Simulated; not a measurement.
```yaml
crystal:
  periodic: [false, false, false]
  atoms:
    - {symbol: Dy, position_ang: [-0.038987, -0.011297, -0.062070]}
    - {symbol: N, position_ang: [2.052343, 0.407570, -0.022035]}
    - {symbol: H, position_ang: [2.823777, -0.262882, 0.006091]}
    - {symbol: H, position_ang: [2.498352, 1.327494, -0.003770]}
    - {symbol: N, position_ang: [-1.397651, 1.651065, -0.015636]}
    - {symbol: H, position_ang: [-2.419612, 1.633275, 0.012571]}
    - {symbol: H, position_ang: [-1.155303, 2.644426, 0.006357]}
    - {symbol: N, position_ang: [-0.668832, -2.064237, 0.005876]}
    - {symbol: H, position_ang: [-0.071384, -2.893646, 0.038634]}
    - {symbol: H, position_ang: [-1.622685, -2.431776, 0.033973]}
basis:
  gaussian: {orbitals: cc-pVTZ-rifit}
total_charge: 1
magnetization: {spin_polarized: true, initial_magnetization: 0}
hamiltonian: {xc: {name: HF}}
correlation: {method: rpa}
scf: {lower_state_search: off}
```

```sh
$ dft run in.yaml --threads 4 --pin off --events-out ev --progress --plain --max-ram 8704MiB
```

It prints (some lines left out):

```
Functional definition: HF
Error: [file] the basis set cc-pVTZ-RIFIT has no functions for Dy
```

In this input the basis set is misnamed or doesn't suit the job. The program refused the input.

Time and hardware: the calculation behind this (10 atoms in its input) lasted 0.05 s of wall time on 4 threads of Intel Xeon Platinum 8488C. The host was shared, so the time is rough. The program was a development build.
